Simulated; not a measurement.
AlBH8OSi2 (`[AlH2][O]B[SiH2][SiH3]`). The species carries charge 0 and has multiplicity 1.

Cartesian coordinates in Å:
```
Al -0.197 3.051 -0.872
O -0.768 1.657 -0.108
B -1.162 0.543 0.507
Si 0.211 -0.774 1.227
Si 0.664 -2.350 -0.448
H -0.024 4.334 0.026
H 0.105 2.941 -2.415
H -2.344 0.306 0.583
H 1.503 -0.107 1.572
H -0.271 -1.511 2.430
H 1.663 -3.360 -0.003
H 1.202 -1.664 -1.656
H -0.581 -3.065 -0.842
```

**Question.** List the harmonic frequencies (cm⁻¹, unscaled) at PBE0-D4/def2-TZVP. (Best estimate.)

**Answer.** The calculation gave: 19, 58, 93, 100, 105, 176, 247, 352, 417, 457, 492, 551, 606, 618, 679, 701, 724, 782, 801, 878, 920, 940, 943, 1122, 1440, 1961, 1975, 2181, 2199, 2206, 2217, 2219, 2526.

**Question.** Is this a minimum?

**Answer.** Yes, all 33 modes are real.

**Question.** Give the ideal-gas thermochemistry at 298.15 K and 1 bar (rigid rotor, harmonic oscillator; point group C1, symmetry number 1).

**Answer.** Zero-point energy 189.6 kJ/mol; H(298) − E = 219.0 kJ/mol; entropy 426.4 J/(mol·K), of which translation 168.4, rotation 121.3, vibration 136.8; G(298) − E = 91.8 kJ/mol. Modes under 100 cm⁻¹ are hindered rotations or soft bends, so the harmonic entropy is rough.

**Question.** And at 400, 500, 600, 800 and 1000 K?

**Answer.** 
| T (K) | H − E (kJ/mol) | S (J/mol/K) | G − E (kJ/mol) |
| --- | --- | --- | --- |
| 400 | 235.8 | 475.0 | 45.9 |
| 500 | 254.8 | 517.1 | -3.8 |
| 600 | 275.5 | 554.9 | -57.4 |
| 800 | 321.2 | 620.4 | -175.1 |
| 1000 | 371.1 | 676.0 | -304.9 |

Wall-clock times of runs on this molecule (13 atoms): PBE0-D4/def2-TZVP relaxation, 3.1 min; PBE0-D4/def2-TZVP vibrational analysis, 4.3 min. They ran on 4 threads of virtual AMD Turin. The hosts were shared with other jobs. The program was a development build.
